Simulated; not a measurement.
Reactions of `C[CH2][Ga]([Cl])[Cl]`.

Gas-phase electronic energies from the program, PBE0-D4/def2-TZVP geometries. CCSD(T)/CBS adds triple-zeta CCSD(T) − MP2 to the extrapolated MP2 energy (def2 sets, frozen cores). This one scheme is used for every species. DFT in def2-TZVPP. Elements past krypton have def2 core potentials. For Ga, In outer-core shells are correlated without core-valence functions, which leaves a few kJ/mol of doubt a bond. Scalar relativity is left out up to krypton. One conformer a species, not always the lowest.

| reaction | ωB97M-V (kcal/mol) | HF/CBS(def2) (kcal/mol) | PBE0-D4 (kcal/mol) | r2SCAN-D4 (kcal/mol) |
| --- | --- | --- | --- | --- |
| `C[CH2][Ga]([Cl])[Cl]` + CH₄ → `C[CH2][Ga]([CH3])[Cl]` + HCl | 32.6 | 37.1 | 32.7 | 33.8 |
| `C[CH2][Ga]([Cl])[Cl]` + `N#[C][Al]([F])[F]` → `N#[C][Ga]([Cl])[Cl]` + `C[CH2][Al]([F])[F]` | 6.9 | 6.7 | 7.0 | 7.8 |
| `C[CH2][Ga]([Cl])[Cl]` + `S=CS` → `CCSC=S` + `[Cl][GaH][Cl]` | 7.5 | 6.6 | 7.2 | 7.0 |
| `C[CH2][Ga]([Cl])[Cl]` + `O=C=N[SiH3]` → `O=C=[N][Ga]([Cl])[Cl]` + `CC[SiH3]` | 5.7 | 4.3 | 5.5 | 5.7 |
| `C[CH2][Ga]([Cl])[Cl]` + `C#CO` → `C#COCC` + `[Cl][GaH][Cl]` | 13.5 | 9.5 | 14.3 | 13.3 |
| `C[CH2][Ga]([Cl])[Cl]` + `CC(C)COC(C)(C)C` → `CC(C)(C)[O][Ga]([Cl])[Cl]` + `CCCC(C)C` | -20.4 | -21.8 | -20.0 | -21.0 |
| `C[CH2][Ga]([Cl])[Cl]` + `O=CSS` → `[SH][Ga]([Cl])[Cl]` + `CCSC=O` | -23.4 | -26.6 | -23.4 | -23.9 |
| `C[CH2][Ga]([Cl])[Cl]` + `[CH3][AlH][BH]O` → `[OH][Ga]([Cl])[Cl]` + `CC[BH][AlH][CH3]` | 20.3 | 17.0 | 20.1 | 18.9 |
| `C[CH2][Ga]([Cl])[Cl]` + `[Cl][InH2]` → `C[CH2][GaH][Cl]` + `[Cl][InH][Cl]` | 2.9 | 1.6 | 3.1 | 3.1 |
| `C[CH2][Ga]([Cl])[Cl]` + `[F][In-]1([Cl])[O]C=CC=[O+]1` → `[Cl][Ga-]1([Cl])[O]C=CC=[O+]1` + `C[CH2][In]([F])[Cl]` | -6.4 | -6.0 | -7.3 | -7.4 |

Task: Give the CCSD(T)/CBS values in the same order. (An estimate is asked.)

Result: the program gave: 31.6, 8.9, 8.7, 6.2, 15.6, -21.5, -23.2, 20.3, 2.2, -4.2 kcal/mol.

Largest T1 diagnostic: 0.018, for `[F][In-]1([Cl])[O]C=CC=[O+]1`.

Wall-clock times of runs on species here (2 to 27 atoms): PBE0-D4/def2-TZVPP single point (30 runs), 0.2 to 15 s each on 2 to 4 threads, plus one NVIDIA H100 GPU for 6 of the runs; PBE0-D4/def2-TZVP vibrational analysis (24 runs), 1.5 s to 3.9 min each on 2 to 4 threads, plus one NVIDIA H100 GPU for 3 of the runs. They ran on various AMD EPYC, Arm Neoverse and Intel Xeon processors (where recorded). Some hosts and some GPUs were shared with other jobs. The program was a development build.
